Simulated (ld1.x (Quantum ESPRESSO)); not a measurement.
## U (Z = 92) ultrasoft: all-electron and pseudo phase curves

uranium, ultrasoft, made with ld1.x (Quantum ESPRESSO) 7.5 (PBEsol, scalar-relativistic). Core [Xe] 4f14 5d10, reference 5f3 6s2 6p6 6d1 7s2 7p0. Waves: 6s (bound): rcut 1.85, rcutus 2.30 bohr; 7s (bound): rcut 1.85, rcutus 2.30 bohr; 6p (bound): rcut 3.35, rcutus 3.70 bohr; 7p (bound, empty): rcut 3.35, rcutus 3.70 bohr; 6d (bound): rcut 2.70, rcutus 3.70 bohr; 6d channel at 1.3 Ry: rcut 2.70, rcutus 3.70 bohr; 5f (bound): rcut 0.90, rcutus 1.10 bohr; 5f channel at 1.45 Ry: rcut 0.90, rcutus 1.10 bohr. Local part: all-electron potential smoothed inside 2.60 bohr (lloc = -1). Core correction: a·sin(br)/r model core inside 1.10 bohr. Augmentation charge: PSQ, inside the norm-conserving radii.

The phase is arctan(r·u′/u) with u = r·R(r), unwrapped; energies in Ry, scanned from -6 to 5 Ry. A pole is an energy at which the radial function vanishes at the test radius. The pseudo phase is shifted by a multiple of π to meet the all-electron one at the reference energy, and phase errors are pseudo minus all-electron; the curves can meet again beyond the range given. Levels narrower than the energy grid can be missing from the lists of poles.

```
channel  radius (bohr)  reference energy (Ry)  poles, all-electron       poles, pseudo  unbroken range about the reference energy with phases within 0.05 rad  phase error 1 Ry above the reference energy (rad)
      s           3.99                  -0.31    -3.52, 0.54, 4.61   -3.52, 0.54, 4.78                                                              below 2.1                                             +0.001
      p           3.99                  -0.08          -1.68, 1.53  -1.68, -1.26, 1.24                                                            -1.0 to 0.2                                             -0.054
      d           3.99                  -0.17           0.15, 3.16          0.15, 2.90                                                              below 3.2                                             -0.001
      f           3.99                  -0.25          -0.22, 2.07         -0.22, 2.07                                                        the whole range                                             -0.000
```

The ghost test of this file was not conclusive. Its overlap operator is not positive definite in a basis up to 400 Ry (lowest eigenvalue s -0.15, p -0.44), so the file is unfit for use: the generalised eigenproblem breaks down once the basis is large enough, and its test numbers describe a broken file.

Phases in the s channel:

```json
{"E (Ry)": "-6.00", "all-electron": "1.463", "pseudo": "1.463"}
{"E (Ry)": "-5.48", "all-electron": "1.458", "pseudo": "1.458"}
{"E (Ry)": "-4.96", "all-electron": "1.451", "pseudo": "1.451"}
{"E (Ry)": "-4.44", "all-electron": "1.443", "pseudo": "1.443"}
{"E (Ry)": "-3.92", "all-electron": "1.432", "pseudo": "1.432"}
{"E (Ry)": "-3.40", "all-electron": "-1.714", "pseudo": "-1.714"}
{"E (Ry)": "-2.88", "all-electron": "-1.735", "pseudo": "-1.735"}
{"E (Ry)": "-2.36", "all-electron": "-1.759", "pseudo": "-1.759"}
{"E (Ry)": "-1.84", "all-electron": "-1.796", "pseudo": "-1.796"}
{"E (Ry)": "-1.32", "all-electron": "-1.867", "pseudo": "-1.867"}
{"E (Ry)": "-0.80", "all-electron": "-2.085", "pseudo": "-2.086"}
{"E (Ry)": "-0.28", "all-electron": "-3.847", "pseudo": "-3.846"}
{"E (Ry)": "0.24", "all-electron": "-4.614", "pseudo": "-4.613"}
{"E (Ry)": "0.76", "all-electron": "-4.763", "pseudo": "-4.762"}
{"E (Ry)": "1.28", "all-electron": "-4.869", "pseudo": "-4.867"}
{"E (Ry)": "1.80", "all-electron": "-5.058", "pseudo": "-5.047"}
{"E (Ry)": "2.32", "all-electron": "-6.191", "pseudo": "-6.042"}
{"E (Ry)": "2.84", "all-electron": "-7.523", "pseudo": "-7.488"}
{"E (Ry)": "3.36", "all-electron": "-7.718", "pseudo": "-7.704"}
{"E (Ry)": "3.88", "all-electron": "-7.794", "pseudo": "-7.783"}
{"E (Ry)": "4.40", "all-electron": "-7.839", "pseudo": "-7.829"}
{"E (Ry)": "4.92", "all-electron": "-7.875", "pseudo": "-7.863"}
```

The run behind this needed 2.1 s on one thread (processor not recorded).
